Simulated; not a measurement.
C₁₈H₁₄OS₂⁺, that is S-phenylthianthrenium hydroxide with one electron fewer. Total charge 1; doublet. Geometry PBE-D4/def2-SVP, that of the neutral singlet; atoms count from 1.

```xyz
35

O     0.852    2.419    1.513
H     0.312    2.661    2.293
C     3.721    0.421   -1.780
C     2.429    0.082   -2.213
C     1.350    0.129   -1.318
C     1.581    0.535    0.004
S     0.232    0.578    1.212
C    -0.262   -1.301    0.889
C     0.675   -2.296    0.559
C     0.364   -3.656    0.718
C    -0.893   -4.040    1.210
C    -1.840   -3.062    1.541
C    -1.511   -1.702    1.392
S    -2.719   -0.487    1.911
C    -2.483    0.749    0.659
C    -3.611    1.311    0.027
C    -3.454    2.320   -0.929
C    -2.167    2.777   -1.266
C    -1.040    2.238   -0.637
C    -1.200    1.219    0.316
C     2.860    0.899    0.447
C     3.934    0.825   -0.453
H     4.566    0.376   -2.484
H     2.255   -0.225   -3.255
H     0.339   -0.154   -1.642
H     1.671   -2.015    0.184
H     1.113   -4.420    0.456
H    -1.143   -5.105    1.331
H    -2.838   -3.345    1.909
H    -4.610    0.936    0.295
H    -4.341    2.751   -1.417
H    -2.040    3.578   -2.009
H    -0.034    2.636   -0.823
H     2.985    1.269    1.472
H     4.944    1.100   -0.113
```

Single mean-field runs in def2-TZVP are fitted with def2-universal-jkfit.

(1) Estimate the Mulliken populations of the heavy atoms from the PBE0/def2-TZVP orbitals of the program.

(2) Where does the spin sit?

(3) And the Mayer bond orders between heavy atoms (over 0.3)?

Answers

(1) 
```
atom  charge (e)  spin (α − β)
  O1       -0.41          0.51
  C3       -0.10          0.00
  C4       -0.11          0.00
  C5       -0.20          0.00
  C6        0.12          0.00
  S7        0.35          0.14
  C8        0.04          0.18
  C9       -0.17          0.00
 C10       -0.15          0.02
 C11       -0.07          0.04
 C12       -0.21         -0.02
 C13        0.05          0.04
 S14        0.03          0.05
 C15        0.03          0.03
 C16       -0.17         -0.02
 C17       -0.09          0.04
 C18       -0.11         -0.01
 C19       -0.13          0.01
 C20        0.05          0.00
 C21       -0.13          0.00
 C22       -0.13          0.00
```
Mulliken values depend strongly on the basis.

(2) Summed by element: O 0.51, H -0.01, C 0.31, S 0.19, of 1 unpaired in all. Largest on single atoms: O1 0.51, C8 0.18, S7 0.14.

(3) O1–S7 0.62 (1.97 Å); C3–C4 1.41 (1.40 Å); C3–C22 1.42 (1.40 Å); C4–C5 1.43 (1.40 Å); C5–C6 1.31 (1.40 Å); C6–S7 0.91 (1.81 Å); C6–C21 1.39 (1.40 Å); S7–C8 0.81 (1.97 Å); S7–C20 0.97 (1.81 Å); C8–C9 1.35 (1.41 Å); C8–C13 1.31 (1.41 Å); C9–C10 1.46 (1.40 Å); C10–C11 1.38 (1.40 Å); C11–C12 1.43 (1.40 Å); C12–C13 1.38 (1.41 Å); C13–S14 1.11 (1.79 Å); S14–C15 1.12 (1.77 Å); C15–C16 1.38 (1.41 Å); C15–C20 1.26 (1.41 Å); C16–C17 1.42 (1.40 Å); C17–C18 1.38 (1.41 Å); C18–C19 1.44 (1.40 Å); C19–C20 1.33 (1.40 Å); C21–C22 1.45 (1.40 Å).
